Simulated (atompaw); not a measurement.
**How hard is this Zn PAW (atompaw) potential?**

zinc, PAW, made with atompaw 4.2.0.5 (PBE, scalar-relativistic). Core [Ne], reference 3s2 3p6 3d10 4s2 4p0. Waves: 3s (bound): rc 0.95 bohr; 4s (bound): rc 1.40 bohr; 3p (bound): rc 0.85 bohr; 4p (bound, empty): rc 1.15 bohr; 3d (bound): rc 1.30 bohr; 3d channel at 1.15 Ry: rc 1.40 bohr. Local part: bessel scheme, radius 1.10 bohr. Core correction: smooth core density matched at 1.25 bohr. Augmentation charge: sinc compensation charge, radius 1.40 bohr; PAW radius 1.40 bohr; waves and projectors: custom polynom vanderbiltortho.

The pseudo-atom Hamiltonian at the reference potential is diagonalised in spherical Bessel functions j_l(qr) that vanish at 20 bohr, with q² up to the cutoff. All-electron valence levels (Ry): 3s -9.4984, 4s -0.4394, 3p -6.1300, 4p -0.0820, 3d -0.7453.

Q: How do the lowest levels (Ry) of each channel move with the cutoff, and are there ghosts?

A:

| cutoff (Ry) | s #1 | s #2 | s #3 | p #1 | p #2 | p #3 | d #1 | d #2 | f #1 | f #2 | Σ f·Δε (mRy) |
| --- | --- | --- | --- | --- | --- | --- | --- | --- | --- | --- | --- |
| 8 | -4.4158 | -0.2501 | 0.0209 | -0.1603 | 0.0403 | 0.1422 | 0.0657 | 0.1531 | 0.1142 | 0.2426 | 54472.0 |
| 15 | -7.4797 | -0.4012 | 0.0076 | -0.1604 | 0.0403 | 0.1422 | 0.0657 | 0.1530 | 0.1142 | 0.2426 | 48041.3 |
| 21 | -8.9205 | -0.4354 | 0.0050 | -0.1651 | 0.0398 | 0.1412 | 0.0656 | 0.1522 | 0.1142 | 0.2426 | 45061.9 |
| 30 | -9.3786 | -0.4391 | 0.0048 | -1.1109 | -0.0214 | 0.0678 | -0.0986 | 0.0678 | 0.1142 | 0.2426 | 36821.8 |
| 45 | -9.4942 | -0.4393 | 0.0047 | -5.3767 | -0.0811 | 0.0508 | -0.7161 | 0.0663 | 0.1142 | 0.2426 | 4820.2 |
| 60 | -9.4975 | -0.4394 | 0.0047 | -5.9891 | -0.0819 | 0.0507 | -0.7422 | 0.0663 | 0.1142 | 0.2426 | 877.7 |
| 80 | -9.4979 | -0.4394 | 0.0047 | -6.1196 | -0.0819 | 0.0507 | -0.7432 | 0.0663 | 0.1142 | 0.2426 | 84.0 |
| 100 | -9.4983 | -0.4394 | 0.0047 | -6.1282 | -0.0820 | 0.0507 | -0.7450 | 0.0663 | 0.1142 | 0.2426 | 14.5 |
| 140 | -9.4984 | -0.4394 | 0.0047 | -6.1289 | -0.0820 | 0.0507 | -0.7452 | 0.0663 | 0.1142 | 0.2426 | 7.8 |
| 200 | -9.4984 | -0.4394 | 0.0047 | -6.1299 | -0.0820 | 0.0507 | -0.7453 | 0.0663 | 0.1142 | 0.2426 | 0.6 |
| 260 | -9.4984 | -0.4394 | 0.0047 | -6.1299 | -0.0820 | 0.0507 | -0.7453 | 0.0663 | 0.1142 | 0.2426 | 0.2 |
| 400 | -9.4984 | -0.4394 | 0.0047 | -6.1300 | -0.0820 | 0.0507 | -0.7453 | 0.0663 | 0.1142 | 0.2426 | 0.0 |

Result: no extra level below or beside the all-electron valence levels (s, p, d, f tested); 10 mRy is reached at 140 Ry and 1 mRy at 200 Ry.

The atompaw run behind this took 17 s (wall time) on one thread (processor not recorded).
